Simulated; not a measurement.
The numbers below are computed, except where a source is named.
Species: Cf0.9+. Configuration: [Hg] 5f10 6p(1/2: 2, 3/2: 3.1) 7s2 (fractional occupations, a model configuration). Level of theory: Dirac Kohn-Sham, PBE, spin-unpolarised, spherical densities, finite nucleus; open shells fill j = l - 1/2 first; Fermi nuclear charge, rms radius 5.84 fm (estimated from 0.836 A^(1/3) + 0.57 fm) (a radial shooting solver on a logarithmic mesh with Libxc functionals).

Normalised radial functions P(r) = r R(r) (large component), r in bohr:

```
   r/bohr * 5f5/2 (the largest magnitude, 0.967, reaches the edge; | marks zero)
0.0007061                             *
0.0009647                             *
 0.001328                             *
 0.001815                             *
 0.002499                             *
 0.003442                             *
 0.004702                             *
 0.006475                             *
 0.008846                             *
  0.01218                             *
  0.01664                             *
  0.02292                             *
  0.03156                             *
  0.04312                             |*
  0.05938                             | *
  0.08113                             |   *
   0.1117                             |       *
   0.1539                             |           *
   0.2102                             |              *
   0.2895                             |         *
   0.3954                           * |
   0.5446            *                |
     0.75  *                          |
    1.025  *                          |
    1.411         *                   |
    1.928                 *           |
    2.655                       *     |
    3.626                           * |
    4.994                            *|
    6.878                             *
    9.396                             *
```

5f5/2: eigenvalue -13.965 eV, 1 radial node at r = 0.382 bohr, <r> = 1.15 bohr, 90 % of the charge inside 1.86 bohr.

The calculation behind this took 0.23 s on one thread (processor not recorded).
